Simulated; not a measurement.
F$_{2}$H$_{3}$SbSi (`[F][Sb]([F])[SiH3]`). The species carries charge 0 and has multiplicity 1. Sb: def2 effective core potential.

```tsv
atom	x (Å)	y (Å)	z (Å)
F1	-0.905	2.022	-1.003
Sb2	-1.236	0.147	-1.184
F3	0.192	-0.168	-2.418
Si4	0.282	-0.420	0.868
H5	0.525	-1.887	0.902
H6	-0.418	-0.013	2.116
H7	1.560	0.319	0.720
```

Q: What are the harmonic wavenumbers in cm⁻¹ at PBE0-D4/def2-TZVP (finite differences of forces, unscaled)? (An estimate is asked.)

A: The calculation gave: 80, 113, 136, 203, 295, 455, 459, 610, 622, 837, 926, 931, 2214, 2230, 2251.

Q: Is this a minimum?

A: Yes, all 15 modes are real.

Q: Give the ideal-gas thermochemistry at 298.15 K and 1 bar (rigid rotor, harmonic oscillator; point group Cs, symmetry number 1).

A: Zero-point energy 73.9 kJ/mol; H(298) − E = 94.7 kJ/mol; entropy 357.5 J/(mol·K), of which translation 174.4, rotation 114.8, vibration 68.4; G(298) − E = -11.9 kJ/mol. Modes under 100 cm⁻¹ are hindered rotations or soft bends, so the harmonic entropy is rough.

Q: Rotational constants (cm⁻¹)?

A: 0.1316, 0.06999, 0.06229.

Wall times of runs on this molecule (7 atoms): PBE0-D4/def2-TZVP relaxation, 15 s; PBE0-D4/def2-TZVP vibrational analysis, 56 s. They ran on 4 threads of Arm Neoverse V2. The hosts were shared, and the program was a development build.
